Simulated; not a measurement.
`N#C[O][GaH2]` + `C1CC1` → `N#CC1CC1` + `[OH][GaH2]`  (formal exchange of groups at a C–O bond)

Gas-phase electronic energies from the program, PBE0-D4/def2-TZVP geometries. CBS: MP2 limit from def2 TZ/QZ plus the TZ coupled-cluster correction, frozen cores. This one scheme is used for every species. DFT in def2-TZVPP. For Ga outer-core shells are correlated without core-valence functions, which leaves a few kJ/mol of doubt a bond. Scalar relativity is left out up to krypton.

| level | ΔE (kJ/mol) |
| --- | --- |
| LDA (SPW92) | -45.1 |
| r2SCANh-D4 | -45.2 |

What does CCSD(T)/CBS give? (An estimate is asked.)

Computed: -59.2 kJ/mol. The listed levels differ from it by 14.1, 14.0 kJ/mol.

What do rigid-rotor, harmonic-oscillator terms from PBE0-D4/def2-TZVP frequencies (298.15 K, 1 bar) make of the CCSD(T)/CBS value? (An estimate is asked.)

The program gave: ΔZPE = -0.1 kJ/mol, ΔH = -59.6 kJ/mol, ΔS = 8 J/(mol·K), ΔG = -62.0 kJ/mol.

Largest T1 diagnostic among the species: 0.015.

In def2-TZVPP, CCSD(T) changes the Hartree–Fock value by −15.6 kJ/mol (the triples alone add −1.2 kJ/mol) and MP2 changes it by −21.0 kJ/mol. Leaving LDA and LC-ωPBE aside and taking each functional with its dispersion term where it has one, the values, not all of them listed here, spread over 7.1 kJ/mol, from ωB97M-V to revPBE-D4. At CCSD(T), def2-SVP lies +14.1 kJ/mol from the extrapolated value and def2-TZVPP +4.9 kJ/mol.

CCSD(T)/CBS has its own doubt, a few kJ/mol and more with outer-core shells, so smaller differences from it don't rank the levels.

Wall times of runs on species here (5 to 10 atoms): revPBE-D4/def2-TZVPP single point (4 runs), 1 to 1.8 s each; CCSD(T)/def2-SVP single point (4 runs), 1.5 to 3 s each; wB97M-V/def2-TZVPP single point (4 runs), 6.5 to 9 s each; PBE0-D4/def2-TZVP vibrational analysis (4 runs), 67 to 76 s each. They ran on 2 to 4 threads of Arm Neoverse V2 (where recorded). Some hosts were shared, and the program was a development build.
